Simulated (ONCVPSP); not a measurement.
PBE ONCV dataset for Cr, fully relativistic all-electron reference.

The input file (ONCVPSP 4.0.1):

```
# ATOM AND REFERENCE CONFIGURATION
# atsym  z   nc   nv     iexc    psfile
  Cr 24.00    4    2        4      upf
#
#   n    l    f
    1    0    2.00
    2    0    2.00
    2    1    6.00
    3    0    2.00
    3    1    6.00
    3    2    5.00
#
# PSEUDOPOTENTIAL AND OPTIMIZATION
# lmax
    2
#
#   l,   rc,      ep,       ncon, nbas, qcut
    0    1.50    0.34    3    6    4.90
    1    1.50    0.00    4    7    8.50
    2    2.15    0.00    4    8    5.90
#
# LOCAL POTENTIAL
# lloc, lpopt,  rc(5),   dvloc0
    0    5    1.50    0.00
#
# VANDERBILT-KLEINMAN-BYLANDER PROJECTORs
# l, nproj, debl
    0    0    3.80
    1    1    3.00
    2    2    0.40
#
# MODEL CORE CHARGE
# icmod, fcfact, rcfact
    3    4.75    1.45
#
# LOG DERIVATIVE ANALYSIS
# epsh1, epsh2, depsh
   -3.00    5.00    0.02
#
# OUTPUT GRID
# rlmax, drl
    6.00    0.01
#
# TEST CONFIGURATIONS
# ncnf
    4
# nvcnf
#   n    l    f
    3
    3    1    6.00
    3    2    5.00
    4    0    1.00
#
    2
    3    1    6.00
    3    2    4.00
#
    2
    3    1    6.00
    3    2    3.00
#
    3
    3    1    6.00
    3    2    5.00
    4    0    0.50
#
```

Command:

```bash
oncvpspr.x < Cr.dat > Cr.out
```

Output (shortened: citation, most of the input echo, consistency checks and plot data are left out):

```
ONCVPSP  (Optimized Norm-Conservinng Vanderbilt PSeudopotential)
relativistic version 4.0.1

#   n    l    f        energy (Ha)
    1    0    2.00    -2.1633928D+02
    2    0    2.00    -2.4760094D+01
    2    1    6.00    -2.0743858D+01    -2.1061756D+01
    3    0    2.00    -2.9755328D+00
    3    1    6.00    -1.9157472D+00    -1.9529110D+00
    3    2    5.00    -3.6171935D-01    -3.6466291D-01

Reference configufation results
  iterations    30
  all-electron total energy (Ha)   -1.05028956D+03

Begin loop to  construct optimized pseudo wave functions
and semi-local pseudopoentials for all angular momenta

   Wellstate for l =  0  n =  5 kap= -1
     eigenvalue =   0.3400
     asymptotic potential =   0.8400
     half-point radius =  4.9255

Calculating optimized projector #   1

 for l=   0

    Fraction of norm inside rc  0.046088
    Optimizing pswf for qcut=   4.90 a_B^-1,  ecut=  12.03 Ha
    Residual kinetic energy error=  2.78D-05 Ha
 ERROR pspot:  first pseudo wave function has node,          program will stop
 ERROR pspot: try changing psp parameters for this l
```

The run stopped because the optimised pseudo-wave of the first projector has a node, so the radial equation cannot be inverted for a potential.

The run took about 0.28 s on one core of a shared server CPU.
